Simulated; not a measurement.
Values are calculated unless marked as measured or tabulated.
Ionisation ladder of vanadium, from V to V21+. Each ion is in the ground configuration listed by NIST, and IE = E(next ion) - E(this ion). Code: a radial shooting solver on a logarithmic mesh with Libxc functionals. Model: Dirac Kohn-Sham, PBE, spin-unpolarised, spherical densities, point nucleus; open shells are shared between the two j in proportion to 2j + 1.

species  configuration  E (hartree)  IE, Delta-SCF (eV)  -e(HOMO) (eV)   HOMO  <r> HOMO (bohr)  IE, NIST (eV)       kind  error (eV)
V         [Ar] 3d3 4s2   -949.01672               7.197          4.702  4s1/2             3.35          6.746       exp.      +0.451
V+            [Ar] 3d4   -948.75223              14.834          8.965  3d5/2             1.56          14.63       exp.      +0.200
V2+           [Ar] 3d3   -948.20711              28.897         21.289  3d5/2             1.32         29.311       exp.      -0.414
V3+           [Ar] 3d2   -947.14517              45.872         36.921  3d5/2             1.18         46.709       exp.      -0.837
V4+           [Ar] 3d1   -945.45940              65.222         55.142  3d5/2             1.08         65.282       exp.      -0.059
V5+               [Ar]   -943.06251              128.82         117.10  3p3/2            0.945         128.13       exp.        +0.7
V6+       [Ne] 3s2 3p5   -938.32848              152.26         140.04  3p3/2            0.918          150.7  semi-emp.        +1.5
V7+       [Ne] 3s2 3p4   -932.73295              176.62         163.93  3p3/2            0.894          173.6  semi-emp.        +3.1
V8+       [Ne] 3s2 3p3   -926.24228              201.82         188.70  3p3/2            0.872          206.0  semi-emp.        -4.2
V9+       [Ne] 3s2 3p2   -918.82563              227.76         214.26  3p3/2            0.851          230.5  semi-emp.        -2.7
V10+      [Ne] 3s2 3p1   -910.45545              254.34         240.52  3p3/2            0.832          254.8  semi-emp.        -0.5
V11+          [Ne] 3s2   -901.10870              309.53         296.06  3s1/2            0.810          308.5  semi-emp.        +1.0
V12+          [Ne] 3s1   -889.73364              336.66         323.02  3s1/2            0.796         336.27  semi-emp.        +0.4
V13+              [Ne]   -877.36165              900.27         856.37  2p3/2            0.269          896.0       exp.        +4.3
V14+      [He] 2s2 2p5   -844.27751              984.90         939.57  2p3/2            0.263            977  semi-emp.        +7.7
V15+      [He] 2s2 2p4   -808.08319              1072.1         1025.4  2p3/2            0.258           1063  semi-emp.        +9.2
V16+      [He] 2s2 2p3   -768.68551              1161.6         1113.6  2p3/2            0.252           1165  semi-emp.        -3.6
V17+      [He] 2s2 2p2   -725.99748              1253.3         1204.1  2p3/2            0.247           1259  semi-emp.        -5.6
V18+      [He] 2s2 2p1   -679.94077              1346.7         1296.6  2p3/2            0.242         1354.2  semi-emp.        -7.5
V19+          [He] 2s2   -630.44985              1489.5         1449.8  2s1/2            0.277         1486.7  semi-emp.        +2.8
V20+          [He] 2s1   -575.71321              1566.7         1528.8  2s1/2            0.273         1569.7     theory        -2.9
V21+              [He]   -518.13701              6886.7         6713.4  1s1/2           0.0658         6851.3     theory       +35.4

Reference values: NIST Atomic Spectra Database (exp. = measured, semi-emp. = semi-empirical, theory = theoretical value adopted there). Errors are taken from the NIST values before rounding. The ionisation energy per charge of the ion left behind rises most, in proportion, at V21+ ([He]), from 74.606 to 313.03 eV. Against the entries that are not theoretical the mean signed error is +0.3 % and the largest +6.7 %. Spin polarisation and multiplet splitting are left out, so open shells lie too high by an amount that depends on their filling.

Beside tabulated values, note that spin-unpolarised runs miss the spin-polarisation part of the exchange energy of open shells.

Time and hardware: 23 timed runs behind this took 0.02 to 3.5 s of wall time each (median 0.06 s), on one thread (processor not recorded).
